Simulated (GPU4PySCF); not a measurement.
Al2(mu-NH2)2(OMe)4 (C4H16Al2N2O4), SMILES C[O][Al]([NH2])[O]C.C[O][Al]([NH2])[O]C (of the two monomers; the molecule is their bridged dimer), neutral, multiplicity 1.

Geometry optimised at PBE-D3(BJ)/def2-TZVP. The isomer is the one that the SMILES or the coordinates give; other isomers of the formula were not compared. One conformer was computed; it need not be the lowest.

Computed with PBE-D3(BJ)/def2-TZVP run with GPU4PySCF.

Frequencies are harmonic and unscaled.

Computed normal modes with their intensities:
```
mode  ν (cm⁻¹)  IR (km/mol)  moving atoms (share of kinetic energy)
----  --------  -----------  --------------------------------------
1           26          0.4                  C 52 %, H 26 %, O 11 %
2           34          0.3                          H 57 %, C 38 %
3           35          0.0                          H 53 %, C 42 %
4           41          0.0                  H 66 %, O 17 %, C 11 %
5           45          1.0                  H 73 %, O 11 %, C 10 %
6           52          2.0                  H 46 %, C 33 %, O 12 %
7           52          1.8                   C 46 %, H 42 %, O 9 %
8           55          0.0                          H 72 %, C 22 %
9           55          0.0                  H 58 %, O 18 %, C 16 %
10          57          0.0                          H 59 %, C 32 %
11          92          0.0          C 33 %, O 30 %, H 26 %, N 11 %
12         100          0.0         Al 33 %, O 31 %, H 17 %, C 16 %
13         113         12.3                  O 75 %, C 12 %, H 12 %
14         114         28.0                  O 51 %, C 20 %, H 19 %
15         120          0.0                  O 51 %, C 27 %, H 15 %
16         174          0.0          O 58 %, H 14 %, N 11 %, C 11 %
17         183          0.0          N 30 %, H 26 %, O 26 %, C 14 %
18         209          0.3           H 43 %, N 30 %, O 12 %, C 9 %
19         234         45.9         O 46 %, N 22 %, Al 17 %, H 11 %
20         261          0.0         Al 43 %, O 31 %, H 12 %, N 11 %
21         277         52.9          O 58 %, N 15 %, Al 14 %, H 8 %
22         374          0.0                         O 54 %, Al 33 %
23         476          0.0                  N 59 %, Al 31 %, H 9 %
24         491         34.5           N 41 %, O 28 %, H 17 %, C 9 %
25         528          0.0                          H 69 %, N 29 %
26         564          0.0                  N 67 %, O 13 %, H 12 %
27         595         12.5   H 40 %, N 31 %, Al 11 %, C 9 %, O 8 %
28         617        141.9                 N 40 %, Al 40 %, H 16 %
29         629        129.7         Al 46 %, O 22 %, H 15 %, C 14 %
30         681          0.0         Al 54 %, N 14 %, O 14 %, C 13 %
31         686          0.0         H 37 %, Al 27 %, O 20 %, C 17 %
32         745          1.6                                  H 99 %
33         784        295.2         Al 51 %, H 16 %, O 15 %, C 12 %
34         795          0.0                          H 79 %, N 19 %
35         815        567.0                          H 72 %, N 24 %
36         836          0.0                         H 66 %, Al 26 %
37        1121         10.0                  O 34 %, C 32 %, H 31 %
38        1121        456.5                  O 37 %, C 34 %, H 29 %
39        1122        304.9                  O 34 %, H 32 %, C 32 %
40        1129          0.0                  H 42 %, C 29 %, O 28 %
41        1144          1.1                          H 77 %, C 18 %
42        1144          2.2                          H 77 %, C 18 %
43        1144          2.4                          H 77 %, C 18 %
44        1144          0.2                          H 76 %, C 19 %
45        1170        290.6                  H 49 %, O 26 %, C 25 %
46        1172          0.0                  H 47 %, O 27 %, C 24 %
47        1173        265.3                  H 46 %, O 28 %, C 25 %
48        1177          0.0                  H 37 %, O 35 %, C 27 %
49        1435          0.0                           H 89 %, C 8 %
50        1435          7.8                           H 89 %, C 8 %
51        1438         17.6                          H 89 %, C 10 %
52        1439          0.0                          H 89 %, C 10 %
53        1445          0.0                                  H 95 %
54        1445          1.9                                  H 95 %
55        1446          3.2                                  H 96 %
56        1446          0.0                                  H 96 %
57        1452          0.0                                  H 96 %
58        1453          9.3                                  H 96 %
59        1453          0.0                                  H 96 %
60        1453          0.0                                  H 96 %
61        1518         99.4                           H 91 %, N 9 %
62        1529          0.0                                  H 93 %
63        2898          0.1                                  H 98 %
64        2898        174.1                                  H 97 %
65        2899        278.9                                  H 97 %
66        2901          0.0                                  H 97 %
67        2944          0.3                           H 91 %, C 9 %
68        2944        190.8                           H 91 %, C 9 %
69        2946         60.1                           H 91 %, C 9 %
70        2946          1.4                           H 91 %, C 9 %
71        2971         42.3                           H 91 %, C 9 %
72        2971         53.1                           H 91 %, C 9 %
73        2971        120.0                           H 91 %, C 9 %
74        2971          5.1                           H 91 %, C 9 %
75        3425         32.9                                  H 96 %
76        3426          0.0                                  H 96 %
77        3503         45.4                           H 92 %, N 8 %
78        3504          0.1                           H 92 %, N 8 %
```
